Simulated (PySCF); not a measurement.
**Steps of a relaxation of [Yb(NC)2]+**

[Yb(NC)2]+ (singlet in the valence; each metal's 4f electrons, 13 of them, lie in its core potential, out of spins and levels; a saddle point, relaxed within its symmetry). PySCF 2.14.0, RKS TPSS, Yb lcecp-1-SVP with ECP59, N def2-SVP, C def2-SVP; non-relativistic Hamiltonian with scalar-relativistic core potentials where named; density fitting; no spin-orbit coupling. Origin of the start: template. Columns: position (Å) and force (eV/Å). Energies are counted from the last step; some of the 5 steps are shown. Forces carry noise of the integration grid, about 0.01 to 0.03 eV/Å.

Run from Python with OMP_NUM_THREADS=2. Where DIIS fails, smearing, a level shift and second-order steps follow.
It took 44 s on 2 threads of Intel(R) Xeon(R) Platinum 8259CL CPU @ 2.50GHz (Skylake/Cascade Lake), with other jobs on the host, from the converged density of the start.

```xyz
5
step 0  E = 0.501 eV
Yb    0.0000    0.0000    0.0000     0.00    0.00    0.00
N     0.0000    0.0000    2.2855     0.00    0.00   -5.07
C     0.0000    0.0000    3.4655     0.00    0.00    2.71
N     0.0000    0.0000   -2.2855     0.00    0.00    5.07
C     0.0000    0.0000   -3.4655     0.00    0.00   -2.71
```

```xyz
5
step 1  E = 0.163 eV
Yb    0.0000    0.0000    0.0000     0.00    0.00    0.00
N     0.0000    0.0000    2.1943     0.00    0.00    1.12
C     0.0000    0.0000    3.4306     0.00    0.00   -2.41
N     0.0000    0.0000   -2.1943     0.00    0.00   -1.12
C     0.0000    0.0000   -3.4306     0.00    0.00    2.41
```

```xyz
5
step 3  E = 0.000 eV
Yb    0.0000    0.0000    0.0000     0.00    0.00    0.00
N     0.0000    0.0000    2.1235     0.00    0.00   -0.08
C     0.0000    0.0000    3.3313     0.00    0.00    0.09
N     0.0000    0.0000   -2.1235     0.00    0.00    0.08
C     0.0000    0.0000   -3.3313     0.00    0.00   -0.09
```

**Question.** Where does the relaxation end?

**Answer.** It converges at step 4 in D∞h:
```xyz
5
step 4  E = 0
Yb    0.0000    0.0000    0.0000
N     0.0000    0.0000    2.1242
C     0.0000    0.0000    3.3330
N     0.0000    0.0000   -2.1242
C     0.0000    0.0000   -3.3330
```

**Question.** How did the contacts change?

**Answer.** 
```
    contact  start (Å)  end (Å)
Yb1–N2 (NC)      2.285    2.124
Yb1–N4 (NC)      2.285    2.124
```


An lcecp potential fixes the number of 4f electrons, so in runs with it no electron can move into or out of that shell.
